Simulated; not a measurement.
Results of a calculation; reference values are marked as such.
The europium ion Eu43+, 20 electrons, occupied as [Ne] 3s2 3p5 3d2 4f1 (not the ground configuration). Level of theory: Dirac Kohn-Sham, SOGGA, spin-unpolarised, spherical densities, point nucleus; open shells fill j = l - 1/2 first (a radial shooting solver on a logarithmic mesh with Libxc functionals).

Normalised radial functions P(r) = r R(r) (large component), r in bohr:

r,3d5/2
0.002309,0.0002
0.002935,0.0003
0.003731,0.0006
0.004705,0.0012
0.005981,0.0024
0.007543,0.0045
0.009589,0.0089
0.01219,0.0171
0.01537,0.0319
0.01954,0.0598
0.02465,0.1075
0.03133,0.1920
0.03983,0.3316
0.05023,0.5404
0.06386,0.8511
0.08118,1.2567
0.1024,1.6980
0.1301,2.1037
0.1641,2.3047
0.2086,2.1808
0.2652,1.7049
0.3345,1.0701
0.4252,0.4913
0.5406,0.1541
0.6817,0.0317
0.8667,0.0034
1.093,0.0002
1.389,0.0000

3d5/2 (empty): eigenvalue -3331.9 eV, 0 radial nodes, <r> = 0.203 bohr, 90 % of the charge inside 0.310 bohr.

Cost: the calculation behind this needed 0.1 s of wall time on one thread of AMD EPYC 7R43. The host was shared with other jobs.
